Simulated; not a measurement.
The numbers below are computed, except where a source is named.
Species: Es III. Configuration: [Rn] 5f11.

Code: a radial shooting solver on a logarithmic mesh with Libxc functionals. Model: scalar-relativistic Kohn-Sham, r2SCAN, spin-unpolarised, spherical densities, finite nucleus; meta-GGA in the generalised Kohn-Sham scheme; Fermi nuclear charge, rms radius 5.85 fm (estimated from 0.836 A^(1/3) + 0.57 fm).

Energy parts (eV):
| part | energy |
|---|---|
| total | -919686.45 |
| kinetic | 1117704.67 |
| electron-nucleus | -2360150.77 |
| Hartree | 337451.72 |
| exchange-correlation | -14692.07 |

Orbitals (lengths in bohr, moments of r in powers of bohr; <r^-3> diverges for s and p1/2; r(90%) holds 90 % of the orbital's charge):
| orbital | occ. | eigenvalue (eV) | <r^-3> | r(90%) |
|---|---|---|---|---|
| 1s | 2 | -139150.6 | - | 0.0228 |
| 2s | 2 | -26829.11 | - | 0.0802 |
| 2p | 6 | -21666.08 | 65370 | 0.0799 |
| 3s | 2 | -6956.209 | - | 0.194 |
| 3p | 6 | -5542.877 | 16360 | 0.207 |
| 3d | 10 | -4449.106 | 1685 | 0.195 |
| 4s | 2 | -1864.512 | - | 0.406 |
| 4p | 6 | -1402.985 | 4474 | 0.445 |
| 4d | 10 | -984.1561 | 426.6 | 0.471 |
| 4f | 14 | -558.5545 | 97.88 | 0.476 |
| 5s | 2 | -437.9178 | - | 0.817 |
| 5p | 6 | -291.3231 | 1128 | 0.931 |
| 5d | 10 | -148.4624 | 90.64 | 1.10 |
| 6s | 2 | -73.7492 | - | 1.83 |
| 6p | 6 | -39.8024 | 168.4 | 2.34 |
| 5f | 11 | -18.9016 | 10.59 | 1.84 |

The highest occupied level is 5f at -18.902 eV. Summed over all electrons, <r^2> = 53.09 bohr^2, which gives a Langevin (diamagnetic) susceptibility term of -42 x 10^-6 cm^3/mol. The density falls to 0.001 e/bohr^3 at r = 3.51 bohr. The electron density at the nucleus is 1.255e+07 e/bohr^3 (large components only).

The calculation behind this took 0.18 s on one thread (processor not recorded).
